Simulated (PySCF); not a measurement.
Intended: C4H11N, charge +1, doublet, geometry from GFN2-xTB (a state made from the parent by changing its charge; the spin is typed, not shown lowest), CASSCF(3,5)/STO-3G run with PySCF.

Here is a job for PySCF.
```python
from pyscf import gto, scf, mcscf
import numpy

mol = gto.M(
    atom='''
C     2.30286145   -0.53617028    0.05223559
C     0.84818808   -0.32522594    0.40587240
N     0.08764863    0.19676739   -0.65531647
C    -1.29229442    0.49247182   -0.60918230
C    -1.97054245    0.20944436    0.70999868
H     2.40930682   -1.23687007   -0.77389982
H     2.77827834    0.40057711   -0.23288481
H     2.83859755   -0.93918595    0.90663981
H     0.75555152    0.34006702    1.28408063
H     0.39244298   -1.27136106    0.75166236
H     0.57234919    0.37576067   -1.52762636
H    -1.43566947    1.55158282   -0.88927489
H    -1.79865392   -0.05929457   -1.42151121
H    -1.53178149    0.79243644    1.51888940
H    -1.90053846   -0.84405863    0.97818896
H    -3.02269942    0.46985474    0.63940491
''',
    basis='sto-3g',
    charge=1,
    spin=1,
    verbose=4,
)

mf = scf.ROHF(mol)
mf.kernel()
mc = mcscf.CASSCF(mf, 5, 4)
mc.fix_spin_(ss=0.75)
mc.kernel()
occ = numpy.linalg.eigvalsh(mc.fcisolver.make_rdm1(mc.ci, mc.ncas, mc.nelecas))[::-1]
ss = mc.fcisolver.spin_square(mc.ci, mc.ncas, mc.nelecas)[0]
print('natural occupations', occ.round(4), ' <S^2>', round(ss, 4))
```

The log (banner, timings and long lists left out):

```
******** <class 'pyscf.scf.rohf.ROHF'> ********
method = ROHF
initial guess = minao
damping factor = 0
level_shift factor = 0
DIIS = <class 'pyscf.scf.diis.CDIIS'>
diis_start_cycle = 1
diis_space = 8
diis_damp = 0
SCF conv_tol = 1e-09
SCF conv_tol_grad = None
SCF max_cycles = 50
direct_scf = True
direct_scf_tol = 1e-13
num. doubly occ = 20  num. singly occ = 1
Set gradient conv threshold to 3.16228e-05
init E= -210.689054175728
  HOMO = -0.131697091714891  LUMO = 0.421001664606565  gap/eV = 15.03970
cycle= 1 E= -209.506806664228  delta_E= 1.18  |g|= 0.334  |ddm|= 3.21
  HOMO = -0.460109326510458  LUMO = 0.230285652928424  gap/eV = 18.78660
cycle= 2 E= -209.564418756814  delta_E= -0.0576  |g|= 0.0868  |ddm|= 0.458
  HOMO = -0.405291632704536  LUMO = 0.280133848819682  gap/eV = 18.65138
cycle= 3 E= -209.570204758811  delta_E= -0.00579  |g|= 0.0327  |ddm|= 0.141
  HOMO = -0.423267135882453  LUMO = 0.272090199206259  gap/eV = 18.92164
cycle= 4 E= -209.570805236015  delta_E= -0.0006  |g|= 0.00605  |ddm|= 0.0557
  HOMO = -0.417970941674096  LUMO = 0.274991024613527  gap/eV = 18.85646
cycle= 5 E= -209.570820454938  delta_E= -1.52e-05  |g|= 0.00205  |ddm|= 0.00896
  HOMO = -0.418582565849935  LUMO = 0.275130181626755  gap/eV = 18.87689
cycle= 6 E= -209.570822523952  delta_E= -2.07e-06  |g|= 0.000485  |ddm|= 0.00361
  HOMO = -0.418386245457036  LUMO = 0.275242519035715  gap/eV = 18.87460
cycle= 7 E= -209.570822752238  delta_E= -2.28e-07  |g|= 5.65e-05  |ddm|= 0.00107
  HOMO = -0.418388310324639  LUMO = 0.275243670073649  gap/eV = 18.87469
cycle= 8 E= -209.570822755586  delta_E= -3.35e-09  |g|= 1.3e-05  |ddm|= 0.00012
  HOMO = -0.418392427337094  LUMO = 0.275242266310786  gap/eV = 18.87476
cycle= 9 E= -209.570822755703  delta_E= -1.18e-10  |g|= 3.08e-06  |ddm|= 2.12e-05
  HOMO = -0.41839090811334  LUMO = 0.275242808237347  gap/eV = 18.87473
Extra cycle  E= -209.57082275571  delta_E= -6.25e-12  |g|= 1.08e-06  |ddm|= 6.19e-06
converged SCF energy = -209.57082275571
Traceback (most recent call last):
  File "input.py", line 33, in <module>
  File "site-packages/pyscf/mcscf/mc1step.py", line 870, in kernel
  File "site-packages/pyscf/mcscf/casci.py", line 875, in check_sanity
  File "site-packages/pyscf/mcscf/casci.py", line 825, in ncore
AssertionError
```

Question: Why isn't this the intended calculation, and what should change?

Answer: The active electrons leave an odd number for the core. The run stops with an error: `AssertionError`. Mend: 3 active electrons.
```diff
 mf.kernel()
-mc = mcscf.CASSCF(mf, 5, 4)
+mc = mcscf.CASSCF(mf, 5, 3)
 mc.fix_spin_(ss=0.75)
```
The mended run converges to -209.58567 Eh.
